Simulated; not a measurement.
The numbers below are computed, except where a source is named.
All-electron atom: Sc III in [Ar] 3d1. Code: a radial shooting solver on a logarithmic mesh with Libxc functionals. Model: non-relativistic Kohn-Sham, LDA (Slater exchange, VWN5 correlation), spin-polarised, spherical densities, point nucleus; open shells are filled with parallel spins first.

Normalised radial functions P(r) = r R(r), r in bohr:

```
   r/bohr * 3s up, o 3p down, + 4s up (the largest magnitude, 1.07, reaches the edge; | marks zero, & curves that meet)
 0.005994                             o+ *
 0.007805                             o+ *
  0.01016                             o + *
  0.01323                             o +  *
  0.01723                             |o+   *
  0.02244                             |o +   *
  0.02922                             | o+    *
  0.03804                             | o+    *
  0.04954                             |  +o  *
  0.06451                             | +  o*
  0.08399                             |+*     o
   0.1094                           *+|         o
   0.1424                     *    +  |           o
   0.1854                 *      +    |            o
   0.2415               *        +    |          o
   0.3144                  *      +   |      o
   0.4094                           *o+
   0.5331                  o          |   +      *
   0.6942         o                   |       +             *
   0.9039    o                        |       +                  *
    1.177     o                       |  +                    *
    1.533           o            +    |               *
    1.996                +  o         |       *
    2.599            +            o   |  *
    3.384              +             o|*
    4.406                    +        &
    5.737                         +   &
    7.471                            +&
    9.728                             &
```

3s up: eigenvalue -69.901 eV, 2 radial nodes at r = 0.0973, 0.428 bohr, <r> = 1.08 bohr, 90 % of the charge inside 1.62 bohr. 3p down: eigenvalue -48.448 eV, 1 radial node at r = 0.394 bohr, <r> = 1.17 bohr, 90 % of the charge inside 1.80 bohr. 4s up (empty): eigenvalue -15.961 eV, 3 radial nodes at r = 0.0970, 0.416, 1.32 bohr, <r> = 3.03 bohr, 90 % of the charge inside 4.41 bohr.

Time and hardware: the run behind this needed 0.12 s of wall time on one thread (processor not recorded).
